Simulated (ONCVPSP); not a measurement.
## Pseudopotential generation for Lr: ONCV, PBE, scalar-relativistic.

```
Element                 : lawrencium (Lr)
Generator               : ONCVPSP 4.0.1
Type                    : optimised norm-conserving Vanderbilt (ONCV)
Functional              : PBE
Relativity              : scalar-relativistic
Frozen core             : [Rn]
Valence charge          : 17
Reference configuration : 5f14 7s1 (charge +2)
Partial waves           : 7s: rc 2.50 bohr, ncon 4, nbas 8, qcut 2.1 1/bohr, 2 projectors, debl 0.9 Ha; p scattering state at 0.37 Ha: rc 2.20 bohr, ncon 4, nbas 8, qcut 3.4 1/bohr, 3 projectors, debl 2.3 Ha; d scattering state at 0.16 Ha: rc 2.35 bohr, ncon 3, nbas 7, qcut 4.2 1/bohr, 2 projectors, debl 3.1 Ha; 5f: rc 1.00 bohr, ncon 3, nbas 8, qcut 11.6 1/bohr, 2 projectors, debl 1.1 Ha
Local potential         : polynomial inside 1.00 bohr (lpopt 5, dvloc0 0 Ha)
Core correction         : polynomial model core, fcfact 0.2
```

All-electron outer shells of the reference configuration (PBE, scalar-relativistic, ld1.x):

| shell | level (eV) | outermost node (bohr) | outermost maximum (bohr) |
| --- | --- | --- | --- |
| 5f | -28.22 | 0.35 | 0.76 |
| 7s | -18.28 | 1.39 | 2.66 |

Q: Does the generator finish with these settings?

A: No. ONCVPSP 4.0.1 stopped with "optimize: ERROR ps0norm > uunorm, code will stop": the continuity conditions at rc already need more norm inside rc than the all-electron wave has, so norm conservation cannot be met. It happened in the p channel.

Run time: the ONCVPSP run behind this lasted 0.85 s of wall time on one thread (processor not recorded).
